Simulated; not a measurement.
Np12+, 81 electrons, occupied as [Xe] 4f14 5d9 6s2 6p2 (not the ground configuration).

Calculated with a radial shooting solver on a logarithmic mesh with Libxc functionals: scalar-relativistic Kohn-Sham, r2SCAN, spin-polarised, spherical densities, finite nucleus; open shells are filled with parallel spins first (spin-orbit coupling, left out, can overturn this in heavy ions); meta-GGA in the generalised Kohn-Sham scheme; Fermi nuclear charge, rms radius 5.7436 fm.

Energy parts (eV):
| part | energy |
|---|---|
| total | -781297.94 |
| kinetic | 922049.69 |
| electron-nucleus | -1964171.29 |
| Hartree | 273713.63 |
| exchange-correlation | -12889.98 |

Orbitals (lengths in bohr, moments of r in powers of bohr; <r^-3> diverges for s and p1/2):
[
 {"orbital": "1s up", "occ.": "1", "eigenvalue (eV)": "-119361.7", "<1/r>": "125.0", "<r^4>": "1.852e-07", "<r^2>": "0.0002541", "<r^-3>": "-"},
 {"orbital": "1s down", "occ.": "1", "eigenvalue (eV)": "-119361.5", "<1/r>": "125.0", "<r^4>": "1.852e-07", "<r^2>": "0.0002541", "<r^-3>": "-"},
 {"orbital": "2s up", "occ.": "1", "eigenvalue (eV)": "-22615.04", "<1/r>": "29.49", "<r^4>": "0.00002521", "<r^2>": "0.003788", "<r^-3>": "-"},
 {"orbital": "2s down", "occ.": "1", "eigenvalue (eV)": "-22614.64", "<1/r>": "29.49", "<r^4>": "0.00002521", "<r^2>": "0.003788", "<r^-3>": "-"},
 {"orbital": "2p up", "occ.": "3", "eigenvalue (eV)": "-18761.81", "<1/r>": "24.49", "<r^4>": "0.00002319", "<r^2>": "0.003406", "<r^-3>": "49760"},
 {"orbital": "2p down", "occ.": "3", "eigenvalue (eV)": "-18761.38", "<1/r>": "24.49", "<r^4>": "0.00002319", "<r^2>": "0.003406", "<r^-3>": "49760"},
 {"orbital": "3s up", "occ.": "1", "eigenvalue (eV)": "-5898.687", "<1/r>": "10.88", "<r^4>": "0.0008864", "<r^2>": "0.02423", "<r^-3>": "-"},
 {"orbital": "3s down", "occ.": "1", "eigenvalue (eV)": "-5898.535", "<1/r>": "10.88", "<r^4>": "0.0008863", "<r^2>": "0.02423", "<r^-3>": "-"},
 {"orbital": "3p up", "occ.": "3", "eigenvalue (eV)": "-4827.946", "<1/r>": "9.468", "<r^4>": "0.001066", "<r^2>": "0.02609", "<r^-3>": "12150"},
 {"orbital": "3p down", "occ.": "3", "eigenvalue (eV)": "-4827.746", "<1/r>": "9.468", "<r^4>": "0.001066", "<r^2>": "0.02609", "<r^-3>": "12150"},
 {"orbital": "3d up", "occ.": "5", "eigenvalue (eV)": "-3909.788", "<1/r>": "8.763", "<r^4>": "0.0008261", "<r^2>": "0.02177", "<r^-3>": "1333"},
 {"orbital": "3d down", "occ.": "5", "eigenvalue (eV)": "-3909.448", "<1/r>": "8.763", "<r^4>": "0.0008261", "<r^2>": "0.02177", "<r^-3>": "1333"},
 {"orbital": "4s up", "occ.": "1", "eigenvalue (eV)": "-1671.910", "<1/r>": "4.746", "<r^4>": "0.01775", "<r^2>": "0.1115", "<r^-3>": "-"},
 {"orbital": "4s down", "occ.": "1", "eigenvalue (eV)": "-1671.454", "<1/r>": "4.745", "<r^4>": "0.01775", "<r^2>": "0.1115", "<r^-3>": "-"},
 {"orbital": "4p up", "occ.": "3", "eigenvalue (eV)": "-1320.656", "<1/r>": "4.173", "<r^4>": "0.02469", "<r^2>": "0.1302", "<r^-3>": "3218"},
 {"orbital": "4p down", "occ.": "3", "eigenvalue (eV)": "-1320.260", "<1/r>": "4.172", "<r^4>": "0.02468", "<r^2>": "0.1302", "<r^-3>": "3217"},
 {"orbital": "4d up", "occ.": "5", "eigenvalue (eV)": "-970.0338", "<1/r>": "3.768", "<r^4>": "0.03093", "<r^2>": "0.1419", "<r^-3>": "323.3"},
 {"orbital": "4d down", "occ.": "5", "eigenvalue (eV)": "-969.5549", "<1/r>": "3.768", "<r^4>": "0.03089", "<r^2>": "0.1418", "<r^-3>": "323.3"},
 {"orbital": "4f up", "occ.": "7", "eigenvalue (eV)": "-601.2717", "<1/r>": "3.425", "<r^4>": "0.03473", "<r^2>": "0.1401", "<r^-3>": "72.58"},
 {"orbital": "4f down", "occ.": "7", "eigenvalue (eV)": "-600.7317", "<1/r>": "3.426", "<r^4>": "0.03461", "<r^2>": "0.1399", "<r^-3>": "72.63"},
 {"orbital": "5s up", "occ.": "1", "eigenvalue (eV)": "-526.0946", "<1/r>": "2.160", "<r^4>": "0.3055", "<r^2>": "0.4689", "<r^-3>": "-"},
 {"orbital": "5s down", "occ.": "1", "eigenvalue (eV)": "-524.2384", "<1/r>": "2.161", "<r^4>": "0.3053", "<r^2>": "0.4688", "<r^-3>": "-"},
 {"orbital": "5p up", "occ.": "3", "eigenvalue (eV)": "-414.8783", "<1/r>": "1.882", "<r^4>": "0.4818", "<r^2>": "0.5851", "<r^-3>": "794.2"},
 {"orbital": "5p down", "occ.": "3", "eigenvalue (eV)": "-412.9650", "<1/r>": "1.882", "<r^4>": "0.4797", "<r^2>": "0.5845", "<r^-3>": "794.4"},
 {"orbital": "5d up", "occ.": "5", "eigenvalue (eV)": "-295.9682", "<1/r>": "1.605", "<r^4>": "0.8572", "<r^2>": "0.7678", "<r^-3>": "69.45"},
 {"orbital": "5d down", "occ.": "4", "eigenvalue (eV)": "-293.8800", "<1/r>": "1.609", "<r^4>": "0.8424", "<r^2>": "0.7628", "<r^-3>": "69.72"},
 {"orbital": "6s up", "occ.": "1", "eigenvalue (eV)": "-218.8566", "<1/r>": "1.060", "<r^4>": "4.265", "<r^2>": "1.780", "<r^-3>": "-"},
 {"orbital": "6s down", "occ.": "1", "eigenvalue (eV)": "-214.4214", "<1/r>": "1.074", "<r^4>": "4.160", "<r^2>": "1.755", "<r^-3>": "-"},
 {"orbital": "6p up", "occ.": "2", "eigenvalue (eV)": "-181.9854", "<1/r>": "0.9333", "<r^4>": "6.731", "<r^2>": "2.237", "<r^-3>": "224.5"},
 {"orbital": "6p down", "occ.": "0", "eigenvalue (eV)": "-176.9624", "<1/r>": "0.9389", "<r^4>": "6.686", "<r^2>": "2.226", "<r^-3>": "228.8"}
]

The highest occupied level is 6p up at -181.99 eV. The density falls to 0.001 e/bohr^3 at r = 2.60 bohr. Spin moment in Bohr magnetons: 3. The electron density at the nucleus is 7.465e+06 e/bohr^3 (large components only).

The calculation behind this took 0.29 s of wall time on one thread (processor not recorded).
